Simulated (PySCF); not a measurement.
# Radial density of Rn⁶⁹⁺ (radon, charge +69)

BP86, [Ne] 3s2 3p5, 2P determinant. Computed with PySCF 2.14 in an even-tempered Gaussian basis (16 s from 21 bohr⁻², ratio 2.5; 10 p from 28 bohr⁻², ratio 2.5; 4 d from 110 bohr⁻², ratio 2.7; 4 f from 170 bohr⁻², ratio 2.7), with the non-relativistic Hamiltonian (point nucleus).

```csv
r (bohr),4πr²ρ (e/bohr),4πr²(ρα − ρβ)
0.000290,0.4595,0.0000
0.000487,1.257,0.0000
0.000820,3.358,0.0000
0.00138,8.629,0.0001
0.00232,20.77,0.0011
0.00390,44.80,0.0082
0.00656,80.56,0.0530
0.0110,108.7,0.2877
0.0186,104.0,1.1628
0.0312,110.0,2.7333
0.0525,137.4,1.7411
0.0883,65.21,0.7730
0.149,58.43,7.8495
0.250,14.49,1.9274
0.420,0.1384,0.0152
```

A non-relativistic calculation at this Z misses sizeable relativistic shifts. Spin-orbit coupling, absent here, splits the open shell strongly.
